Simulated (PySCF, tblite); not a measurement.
Isomers of C5H13N3Si, one GFN2-xTB conformer each. Single-point energies are computed at PBE0/pcSseg-1 (PySCF, gas phase, no added dispersion term), electronic only.

```
                   SMILES  GFN2-xTB relative energy (kcal/mol)
CC[C@@H](C#N)[Si@@H](N)NC                                  0.0
        CC#CCN[Si@H](N)NC                                  7.6
       C=NC[Si@]1(N)CCN1C                                 14.8
        CCCNC[Si@H](N)C#N                                 29.2
 C/N=C\[C@@H]1CC[Si]1(N)N                                 11.4
```

Conformers: `[CH3:1][CH2:2][C@@H:3]([C:4]#[N:5])[Si@@H:6]([NH2:7])[NH:8][CH3:9]` with C1–C2–C3–C4 62°, C2–C3–Si6–N7 -67°, C3–Si6–N7–H -45° and 175°, C3–Si6–N8–C9 173°; `[CH3:1][C:2]#[C:3][CH2:4][NH:5][Si@H:6]([NH2:7])[NH:8][CH3:9]` with C3–C4–N5–Si6 74°, C4–N5–Si6–N7 -60°, N5–Si6–N7–H -82° and 50°, N5–Si6–N8–C9 -58°; `[CH2:1]=[N:2][CH2:3][Si@:4]1([NH2:5])[CH2:6][CH2:7][N:8]1[CH3:9]` with C1–N2–C3–Si4 -107°, N2–C3–Si4–N5 -26°, C3–Si4–N5–H -6° and -166°; `[CH3:1][CH2:2][CH2:3][NH:4][CH2:5][Si@H:6]([NH2:7])[C:8]#[N:9]` with C1–C2–C3–N4 179°, C2–C3–N4–C5 69°, C3–N4–C5–Si6 169°, N4–C5–Si6–N7 -54°, C5–Si6–N7–H 178° and 34°; `[CH3:1]/[N:2]=[CH:3]\[C@@H:4]1[CH2:5][CH2:6][Si:7]1([NH2:8])[NH2:9]` with N2–C3–C4–C5 -176°, C6–Si7–N8–H -62° and 79°, C6–Si7–N9–H 22° and -122°.

Q: What does PBE0/pcSseg-1 give for the same structures?

A: 
```csv
SMILES,PBE0/pcSseg-1 E (Eh),PBE0/pcSseg-1 (kcal/mol),GFN2-xTB (kcal/mol),point group
CC[C@@H](C#N)[Si@@H](N)NC,-651.54191,0.0,0.0,C1
C/N=C\[C@@H]1CC[Si]1(N)N,-651.52657,9.6,11.4,C1
CCCNC[Si@H](N)C#N,-651.51725,15.5,29.2,C1
C=NC[Si@]1(N)CCN1C,-651.51092,19.4,14.8,C1
CC#CCN[Si@H](N)NC,-651.50470,23.3,7.6,C1
```

Both levels put the same isomer lowest; measured from each level's own lowest isomer, the values differ by up to 15.7 kcal/mol (CC#CCN[Si@H](N)NC: 7.6 against 23.3). As drawn, the lowest has a C≡N group and an Si–C bond, which the highest lacks; the highest has a C≡C bond, which the lowest lacks.

Q: Which frontier levels, dipoles and rotational constants go with these structures?

A: 
| SMILES | HOMO (eV, PBE0/pcSseg-1) | LUMO (eV) | dipole (D) | A, B, C (MHz) |
| --- | --- | --- | --- | --- |
| CC[C@@H](C#N)[Si@@H](N)NC | -7.05 | 0.60 | 4.42 | 2051, 854.3, 685.2 |
| C/N=C\[C@@H]1CC[Si]1(N)N | -6.32 | 0.34 | 3.97 | 1785, 1156, 904.4 |
| CCCNC[Si@H](N)C#N | -6.67 | -0.28 | 4.93 | 2999, 492.6, 444.7 |
| C=NC[Si@]1(N)CCN1C | -5.96 | -0.14 | 0.56 | 2111, 965.9, 838.2 |
| CC#CCN[Si@H](N)NC | -6.59 | 1.19 | 1.69 | 2599, 645.5, 569.2 |

Q: What happens when harmonic zero-point energies from GFN2-xTB frequencies are added?

A: 
| SMILES | ZPE (kcal/mol) | electronic (kcal/mol) | with ZPE (kcal/mol) |
| --- | --- | --- | --- |
| CC[C@@H](C#N)[Si@@H](N)NC | 112.7 | 0.0 | 0.0 |
| C/N=C\[C@@H]1CC[Si]1(N)N | 113.5 | 9.6 | 10.5 |
| CCCNC[Si@H](N)C#N | 112.6 | 15.5 | 15.4 |
| C=NC[Si@]1(N)CCN1C | 113.1 | 19.4 | 19.9 |
| CC#CCN[Si@H](N)NC | 111.6 | 23.3 | 22.3 |

The zero-point energies span 1.9 kcal/mol. The order is unchanged.

Wall times with 22 atoms in the input: PBE0/pcSseg-1 NMR shielding in PySCF (5 runs), 68 s to 3.1 min each. They ran on one thread of various Arm Neoverse and Intel Xeon processors. The times give a sense of scale. The hosts were shared with other jobs, which can slow a run.
